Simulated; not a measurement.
Reactions of F3HOSi, SMILES `O[Si](F)(F)F`.

Isolated molecules relaxed with PBE0-D4/def2-TZVP; ΔE leaves out vibrations. CCSD(T)/CBS is the MP2 limit (def2-TZVPP, def2-QZVPP) plus CCSD(T) − MP2 in def2-TZVPP, frozen cores. This one scheme is used for every species. DFT in def2-TZVPP. B3LYP here is the variant with VWN-RPA as its local correlation; programs differ in this. For Br, Ga outer-core shells are correlated without core-valence functions, which leaves a few kJ/mol of doubt a bond. Scalar relativity is left out up to krypton. Each species was taken in one conformer, which may not be the lowest.

```tsv
reaction	CCSD(T)/CBS(def2) (kJ/mol)
`O[Si](F)(F)F` + H₂ → `F[SiH](F)F` + H₂O	91
`O[Si](F)(F)F` + `BCOC(F)F` → `B[Si](O)(F)F` + `FCOC(F)F`	234
`O[Si](F)(F)F` + `CC[SiH2]O` → `O[SiH2]C[Si](O)(F)F` + fluoromethane	164
`O[Si](F)(F)F` + `NB(Br)Br` → `N[Si](O)(F)F` + `FB(Br)Br`	?
`O[Si](F)(F)F` + `N=C(O)CS` → `F[Si](F)(F)CS` + `N=C(O)O`	133
`O[Si](F)(F)F` + `CBNC` → `CN[Si](F)(F)F` + `CBO`	44
`O[Si](F)(F)F` + CH₄ → `C[Si](O)(F)F` + H–F	138
`O[Si](F)(F)F` + CH₃OH → `CO[Si](F)(F)F` + H₂O	?
`O[Si](F)(F)F` + `O[SiH2][GaH][SiH3]` → `O[SiH2][Si](O)(F)F` + `[F][GaH][SiH3]`	?
`O[Si](F)(F)F` + `O[SiH](O)O[Si](F)(F)F` → `O[SiH](O)O[Si](O)(F)F` + silicon tetrafluoride	-1
```

Fill in the missing values. (Best estimate.)

The calculation gave: `O[Si](F)(F)F` + `NB(Br)Br` → `N[Si](O)(F)F` + `FB(Br)Br`: +77.1 kJ/mol; `O[Si](F)(F)F` + CH₃OH → `CO[Si](F)(F)F` + H₂O: -4.2 kJ/mol; `O[Si](F)(F)F` + `O[SiH2][GaH][SiH3]` → `O[SiH2][Si](O)(F)F` + `[F][GaH][SiH3]`: +77.7 kJ/mol.

Largest T1 diagnostic: 0.014, for `[F][GaH][SiH3]`.

Wall times of runs on species here (2 to 13 atoms): PBE0-D4/def2-TZVPP single point (30 runs), 0.05 to 7 s each on 2 to 4 threads, plus one NVIDIA H100 GPU for 3 of the runs; PBE0-D4/def2-TZVP vibrational analysis (24 runs), 0.15 s to 3.1 min each on 2 to 4 threads, plus one NVIDIA H100 GPU for one of the runs. They ran on various AMD EPYC, Arm Neoverse and Intel Xeon processors (where recorded). Some hosts and some GPUs were shared, so the times are rough. The program was a development build.
